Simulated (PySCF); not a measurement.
Positional isomers: benzothiophene ethynyl+boryl. Isolated molecules, 0 K electronic values unless said otherwise. One relaxed conformer stands for each flexible species; it need not be the lowest. Strings in code marks are SMILES.

The vertical ionisation energy (Delta-SCF) from two functionals at the same geometries (PBE0-D3(BJ)/def2-SVP), both in PySCF: PBE-D3(BJ)/def2-TZVP and PBE0-D3(BJ)/def2-TZVP. Delta-SCF ions had no search for a lower state. 

| species | PBE0-D3(BJ)/def2-TZVP (eV) |
|---|---|
| `Bc1c(C#C)ccc2ccsc12` | 8.04 |
| `Bc1cc(C#C)c2ccsc2c1` | 8.06 |
| `Bc1cc(C#C)c2sccc2c1` | 8.08 |
| `Bc1cc(C#C)cc2ccsc12` | 8.14 |
| `Bc1cc(C#C)cc2sccc12` | 8.07 |
| `Bc1cc2c(C#C)cccc2s1` | 8.05 |
| `c12cc(B)sc2cc(cc1)C#C` | 8.12 |
| `Bc1cc2cccc(C#C)c2s1` | 8.06 |
| `c1(B)c(C#C)cc2c(c1)scc2` | 8.09 |
| `Bc1ccc(C#C)c2ccsc12` | 8.08 |

Question: What does PBE-D3(BJ)/def2-TZVP give for each?

Answer: 
- `Bc1c(C#C)ccc2ccsc12`: 7.87
- `Bc1cc(C#C)c2ccsc2c1`: 7.91
- `Bc1cc(C#C)c2sccc2c1`: 7.94
- `Bc1cc(C#C)cc2ccsc12`: 7.96
- `Bc1cc(C#C)cc2sccc12`: 7.92
- `Bc1cc2c(C#C)cccc2s1`: 7.91
- `c12cc(B)sc2cc(cc1)C#C`: 7.96
- `Bc1cc2cccc(C#C)c2s1`: 7.92
- `c1(B)c(C#C)cc2c(c1)scc2`: 7.92
- `Bc1ccc(C#C)c2ccsc12`: 7.93
Over these rows, drawn at random from the members with no instability flagged (it was tested for open shells, ions and some series alone), PBE minus PBE0-D3(BJ): mean -0.15 eV, from -0.18 eV to -0.14 eV.
